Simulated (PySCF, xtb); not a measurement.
C3H10Si2, SMILES [SiH3][C@@H]1[C@@H]([SiH3])C1.

GFN2-xTB (xtb 6.7.1) at its own geometry gives an orbital gap of 5.45 eV and a dipole moment of 0.17 D.

Coordinates come from a ωB97X-D3(BJ)/def2-SVP optimisation. The structure was generated by enumeration; whether it is a known compound was not checked.

**Question.** What does r2SCAN/def2-TZVP in PySCF give? (The exact figures need the calculation; the answer reports its results.)

**Answer.** gap 7.48 eV (levels -7.27 and 0.21 eV), dipole 0.52 D.
